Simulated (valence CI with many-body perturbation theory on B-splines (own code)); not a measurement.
Hf LIX: what the settings do

Computed by valence CI with perturbative core correlation (CI+MBPT): four valence electrons over a frozen Dirac-Fock core [Ne], a basis of 6 s, 6 p, 5 d, 3 f, 1 g functions for each j, with the one-electron correlation potential Σ1 (screened to all orders), the two-electron term Σ2, the three-electron term Σ3, Breit, model QED; selected single and double excitations, second order for the rest, scaled by the run's own slope (own B-spline code, finite nucleus).

The last digits are not significant, and no measured levels were compared; by estimate large intervals hold to a few tenths of a per cent, small ones and those within an open d or f shell to about a per cent.

The reference run has the lowest level (3s^2 3p1/2^2) J=0 and an ionisation energy of 6150.51 eV. Its largest variational space holds 9995 state functions.

Levels are named by their leading jj configuration (3d3/2^4 stands for four electrons in 3d with j = 3/2), which in mixed levels can hold well under half, so a name can repeat and another be missing.

Changed runs:
A. correlating orbitals by l 3 3 3 2 1 → 4 4 0 0 0
B. correlating orbitals by l 3 3 3 2 1 → 2 5 4 4 1; size limit of the variational space 10000 → 1500; second order for the rest on → off
C. Davidson tolerance 2e-05 → 0.001
D. box radius (bohr) 1.4286 → 0.23 (bad on purpose)

Excitation energies of the reference run in cm⁻¹, and shifts in cm⁻¹:

| Level | Reference | A | B | C |
| --- | --- | --- | --- | --- |
| (3s^2 3p1/2 3p3/2) J=1 | 2453020 | -532 | +952 | 0 |
| (3s^2 3p1/2 3p3/2) J=2 | 2526180 | +293 | +1585 | 0 |
| (3s 3p1/2^2 3p3/2) J=2 | 3753720 | -567 | +1709 | 0 |
| (3s 3p1/2^2 3p3/2) J=1 | 3971690 | +667 | +1355 | 0 |
| (3s^2 3p1/2 3d3/2) J=2 | 4168880 | +1396 | +1722 | 0 |
| (3s^2 3p1/2 3d3/2) J=1 | 4506550 | +3172 | +1446 | 0 |
| (3s^2 3p1/2 3d5/2) J=2 | 4895360 | +1567 | +2024 | 0 |
| (3s^2 3p1/2 3d5/2) J=3 | 4903550 | +2251 | +1288 | 0 |
| (3s^2 3p3/2^2) J=2 | 5034170 | -123 | +1314 | 0 |
| (3s^2 3p3/2^2) J=0 | 5193500 | +692 | +83 | 0 |
| (3s 3p1/2^2 3d3/2) J=1 | 5501630 | +1415 | +643 | 0 |
| (3s 3p1/2^2 3d3/2) J=2 | 5558440 | +1845 | +1686 | 0 |
| Ionisation energy (eV) | 6150.51 | -0.30 | +0.00075 | 0 |

No effect on these energies: C.

Run D: It gave no result. The program said: "need at least one array to concatenate".

Cost: 5 timed runs behind this (1 unconverged or failed) lasted 2.7 to 11 s of wall time each (median 7.5 s), on one thread of Arm Neoverse V2. The hosts were shared, so the times are rough.
